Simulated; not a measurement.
The same redistribution along the group Mg, Zn, Cd.

Calculated with an electronic-structure code (gas phase, PBE0-D4/def2-TZVP geometries, no zero-point term in ΔE). CCSD(T)/CBS adds triple-zeta CCSD(T) − MP2 to the extrapolated MP2 energy (def2 sets, frozen cores). DFT in def2-TZVPP. Elements past krypton have def2 core potentials. For Cd, Mg outer-core shells are correlated without core-valence functions, which leaves a few kJ/mol of doubt a bond. Scalar relativity is left out up to krypton. One conformer a species, not always the lowest.

```tsv
reaction	B2PLYP (kJ/mol)
`[SiH3][O][Mg][O][SiH3]` + `[SiH3][SiH2]Cl` → `[SiH3][O][Mg][Cl]` + `[SiH3]O[SiH2][SiH3]`	-50
`[SiH3][O][Zn][O][SiH3]` + `[SiH3][SiH2]Cl` → `[SiH3][O][Zn][Cl]` + `[SiH3]O[SiH2][SiH3]`	-77
`[SiH3][O][Cd][O][SiH3]` + `[SiH3][SiH2]Cl` → `[SiH3][O][Cd][Cl]` + `[SiH3]O[SiH2][SiH3]`	-98
```

(1) Give the CCSD(T)/CBS values in the same order. (An estimate is asked.)

Largest T1 diagnostic: 0.015, for `[SiH3][O][Zn][O][SiH3]`.

## Answers

(1) The program gave: -45, -79, -101 kJ/mol.

Wall-clock times of runs on species here: PBE0-D4/def2-TZVP vibrational analysis (8 runs), 69 s to 2.7 min each. They ran on 2 to 4 threads of various AMD EPYC and Arm Neoverse processors (where recorded), plus one NVIDIA H100 GPU for 2 of the runs. Some shared hosts and GPUs; development build.
